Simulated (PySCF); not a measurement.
**How methods differ on the ionisation energy of Fm⁸²⁺**

Fm⁸²⁺ [Ar] (1S) → Fm⁸³⁺ [Ne] 3s2 3p5 (2P), as a difference of total energies. Calculation: PySCF 2.14, in an uncontracted even-tempered set (16 s from 31 bohr⁻², ratio 2.5; 13 p from 40 bohr⁻², ratio 2.5; 4 d from 160 bohr⁻², ratio 2.7; 4 f from 240 bohr⁻², ratio 2.7); the spin-free X2C one-electron Hamiltonian (Gaussian nucleus). Correlated levels: outer shells: 1s2 frozen; virtual orbitals above 40 to 60 times the deepest correlated orbital energy dropped. The calculations carry no spin-orbit coupling.

```tsv
method	ionisation energy (eV)
UHF	12304.7
MP2 (outer shells)	12306.0
SCS-MP2 (outer shells)	12305.8
CCSD (outer shells)	12306.0
CCSD(T) (outer shells)	12306.0
```

A first-order spin-orbit estimate (lowest level to lowest level, LS coupling) adds -450.1 eV.

Breit and QED terms and the two-electron picture change are absent.

For comparison: 11850 ± 170 eV (theoretical estimate listed by NIST; NIST Atomic Spectra Database, ionization energies).
